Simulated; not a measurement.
Start from `[NH2][Al]([NH2])[OH]` and change one atom or group to get `[CH3][Al]([NH2])[OH]`.

PBE0-D4/def2-TZVP geometries, multiplicity 1. Each molecule was computed in one conformer, which needn't be the lowest.

```csv
property,`[NH2][Al]([NH2])[OH]`
HOMO–LUMO gap (ωB97M-V/def2-TZVPP) / eV,10.82
zero-point energy (PBE0-D4/def2-TZVP) / kJ/mol,169.2
size of the dipole moment (B3LYP/def2-TZVPP) / D,1.52
size of the dipole moment (PBE/def2-TZVPP) / D,1.46
LUMO energy (ωB97M-V/def2-TZVPP) / eV,1.55
HOMO–LUMO gap (PBE/def2-TZVPP) / eV,4.71
```

Q: What does the change do to each property? (Estimate.)

A: the program gave:
| property | `[CH3][Al]([NH2])[OH]` | shift |
| --- | --- | --- |
| HOMO–LUMO gap (ωB97M-V/def2-TZVPP) / eV | 11.25 | 0.43 |
| zero-point energy (PBE0-D4/def2-TZVP) / kJ/mol | 196.6 | 27.4 |
| size of the dipole moment (B3LYP/def2-TZVPP) / D | 1.82 | 0.30 |
| size of the dipole moment (PBE/def2-TZVPP) / D | 1.77 | 0.31 |
| LUMO energy (ωB97M-V/def2-TZVPP) / eV | 1.56 | 0.01 |
| HOMO–LUMO gap (PBE/def2-TZVPP) / eV | 5.18 | 0.47 |

With PBE0 the HOMO falls by 0.38 eV and the LUMO rises by 0.05 eV, so the gap widens by about 0.43 eV. PBE moves the HOMO by -0.39 eV and ωB97M-V by -0.41 eV. The zero-point energy changes by 27.4 kJ/mol with +3 modes. Dipoles are sizes alone; their direction can turn.

B3LYP here is the variant with VWN-RPA as its local correlation; programs differ in this.

Positive LUMOs are unbound, so they and the gaps depend on the basis.

Wall-clock times of runs on species here (9 to 10 atoms): PBE0-D4/def2-TZVPP single point (2 runs), 2.6 to 2.8 s each; B97M-V/def2-TZVPP single point (2 runs), 6.5 to 7 s each; wB97M-V/def2-TZVPP single point (2 runs), 9 to 11 s each; PBE0-D4/def2-TZVP relaxation (2 runs), 21 to 29 s each; PBE0-D4/def2-TZVP vibrational analysis (2 runs), 2.2 to 2.7 min each. They ran on 2 threads (processor not recorded). The program was a development build.
